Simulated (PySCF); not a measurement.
The multiplicity was assumed; other spin states weren't computed. def2 core potentials replace the inner electrons of Rh.

Excitations are Tamm–Dancoff values on a coarser integration grid. The basis has no diffuse functions, so Rydberg states are missing or too high.

## C8H16O10Rh2 with the pieces (SMILES) CC(=O)[O-] (charge 0, multiplicity 1)

All values below come from PBE-D3(BJ)/def2-SVP // r2SCAN-D4/def2-SVP in PySCF 2.14.0.

```json
{
 "HOMO": "-3.78 eV",
 "dipole_moment": "0.01 D",
 "LUMO": "-1.83 eV",
 "HOMO–LUMO gap": "1.95 eV",
 "S1 excitation (TDA)": "2.09 eV",
 "S1 oscillator strength": "0.003",
 "T1 excitation (TDA)": "1.63 eV",
 "S1–T1 gap (TDA)": "0.45 eV",
 "total_energy": "-1286.2640 Ha",
 "cost": "roughly 4 core-hours"
}
```

Bonds (Å): Rh1–Rh2 2.377, Rh1–O28 2.036, Rh1–O29 2.045, Rh1–O32 2.044, Rh1–O33 2.037, Rh1–O35 2.348, Rh2–O27 2.036, Rh2–O30 2.045, Rh2–O31 2.044, Rh2–O34 2.037, Rh2–O36 2.348, C3–C5 1.505, C3–O27 1.274, C3–O29 1.266, C4–C6 1.505, C4–O28 1.274, C4–O30 1.266, C5–H11 1.098, C5–H13 1.097, C5–H15 1.102, C6–H12 1.098, C6–H14 1.097, C6–H16 1.102, C7–C9 1.505, C7–O31 1.265, C7–O33 1.275, C8–C10 1.505, C8–O32 1.265, C8–O34 1.275, C9–H17 1.100, C9–H19 1.096, C9–H21 1.101, C10–H18 1.100, C10–H20 1.096, C10–H22 1.101, H23–O35 0.970, H24–O36 0.970, H25–O35 0.970, H26–O36 0.970. Bond angles (°): Rh2–Rh1–O28 89.4, Rh2–Rh1–O29 87.3, Rh2–Rh1–O32 87.5, Rh2–Rh1–O33 89.2, Rh2–Rh1–O35 171.1, O28–Rh1–O29 176.6, O28–Rh1–O32 90.0, O28–Rh1–O33 89.4, O28–Rh1–O35 84.3, O29–Rh1–O32 90.4, O29–Rh1–O33 90.0, O29–Rh1–O35 98.9, O32–Rh1–O33 176.7, O32–Rh1–O35 98.8, O33–Rh1–O35 84.4, Rh1–Rh2–O27 89.4, Rh1–Rh2–O30 87.3, Rh1–Rh2–O31 87.5, Rh1–Rh2–O34 89.2, Rh1–Rh2–O36 171.1, O27–Rh2–O30 176.7, O27–Rh2–O31 90.0, O27–Rh2–O34 89.4, O27–Rh2–O36 84.3, O30–Rh2–O31 90.4, O30–Rh2–O34 90.0, O30–Rh2–O36 98.9, O31–Rh2–O34 176.7, O31–Rh2–O36 98.8, O34–Rh2–O36 84.4, C5–C3–O27 117.3, C5–C3–O29 117.0, O27–C3–O29 125.7, C6–C4–O28 117.2, C6–C4–O30 117.1, O28–C4–O30 125.7, C3–C5–H11 109.9, C3–C5–H13 110.9, C3–C5–H15 108.7, H11–C5–H13 110.8, H11–C5–H15 107.4, H13–C5–H15 109.0, C4–C6–H12 110.0, C4–C6–H14 110.8, C4–C6–H16 108.7, H12–C6–H14 110.9, H12–C6–H16 107.5, H14–C6–H16 108.8, C9–C7–O31 117.8, C9–C7–O33 116.6, O31–C7–O33 125.7, C10–C8–O32 117.8, C10–C8–O34 116.6, O32–C8–O34 125.7, C7–C9–H17 109.6, C7–C9–H19 110.7, C7–C9–H21 109.1, H17–C9–H19 110.5, H17–C9–H21 107.2, H19–C9–H21 109.6, C8–C10–H18 109.6, C8–C10–H20 110.8, C8–C10–H22 109.1, H18–C10–H20 110.5, H18–C10–H22 107.2, H20–C10–H22 109.6, Rh2–O27–C3 117.9, Rh1–O28–C4 117.9, Rh1–O29–C3 119.8, Rh2–O30–C4 119.8, Rh2–O31–C7 119.7, Rh1–O32–C8 119.7, Rh1–O33–C7 118.0, Rh2–O34–C8 118.0, Rh1–O35–H23 94.5, Rh1–O35–H25 94.4, H23–O35–H25 103.3, Rh2–O36–H24 94.5, Rh2–O36–H26 94.4, H24–O36–H26 103.3.
Charge 0, spin multiplicity 1.
